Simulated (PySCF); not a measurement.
Some computed properties have been withheld. Give your best values.

Species: CF3C(O)SEt, C4H5F3OS.
Bonds: C1–C2, C2–S3, S3–C4, C4–O5 (double), C4–C6, C6–F7, C6–F8, C6–F9. Hydrogens: H10, H11, H12 on C1; H13, H14 on C2.

Conformer (atom-mapped SMILES and torsion angles): `[CH3:1][CH2:2][S:3][C:4](=[O:5])[C:6]([F:7])([F:8])[F:9]`: C1–C2–S3–C4 -82°, C2–S3–C4–O5 -1°, S3–C4–C6–F7 -174°.

```json
{"property": "point group of the GFN2-xTB geometry", "level": "GFN2-xTB", "value": "?"}
{"property": "rotational constants A, B, C of the GFN2-xTB geometry", "level": "GFN2-xTB", "value": "?"}
{"property": "dipole moment", "level": "PBE0/pcSseg-1", "value": "?"}
{"property": "HOMO energy", "level": "PBE0/pcSseg-1", "value": "-8.06 eV"}
{"property": "LUMO energy", "level": "PBE0/pcSseg-1", "value": "?"}
{"property": "13C chemical shifts (computed TMS as zero) by class", "level": "GIAO PBE0/pcSseg-1", "value": "191.9 (C4), 125.2 (C6), 32.2 (C2), 17.0 (C1) ppm"}
{"property": "1H chemical shifts (computed TMS as zero) by class", "level": "GIAO PBE0/pcSseg-1", "value": "?"}
{"property": "isotropic shieldings of nuclei other than C and H, by class", "level": "GIAO PBE0/pcSseg-1", "value": "?"}
```

The electronic properties come from PySCF, for the isolated species, density fitting. NMR classes are plain means over equivalent atoms (diastereotopic ones count apart unless rotation or inversion swaps them), as if these changed places fast; in this geometry the members of some classes differ.

(1) What is the point group of the GFN2-xTB geometry?

(2) Give the isotropic shieldings of nuclei other than C and H, by class.

(3) The LUMO energy?

(4) The 1H chemical shifts (computed TMS as zero) by class?

(5) What are the rotational constants A, B, C of the GFN2-xTB geometry?

(6) What is the dipole moment?

Results:

(1) C1.

(2) -259 (O5), 257 (F7/F8/F9), 302 (S3) ppm.

(3) -1.65 eV.

(4) 3.11 (H13/H14), 1.35 (H10/H11/H12) ppm.

(5) 2.760, 0.834, 0.765 GHz.

(6) 3.10 D.

 With B = h/(8π²I), that is 505.379 GHz u Å² over I, the principal moments of inertia are 183.1, 606.3 and 660.5 u Å² (most abundant isotopes); the inertial defect Ic − Ia − Ib is -128.9 u Å² (zero for a rigid planar frame, negative otherwise). The dipole matches unit charges of opposite sign 0.65 Å apart (1 e·Å = 4.8032 D). The rotational constants make it an asymmetric top with κ = (2B − A − C)/(A − C) = -0.93, nearer the prolate limit (−1).

For the NMR shielding job (PBE0/pcSseg-1), hardware: one thread, Arm Neoverse V2 (shared host). Cost: 23 s of wall time.

One conformer stands for the species.
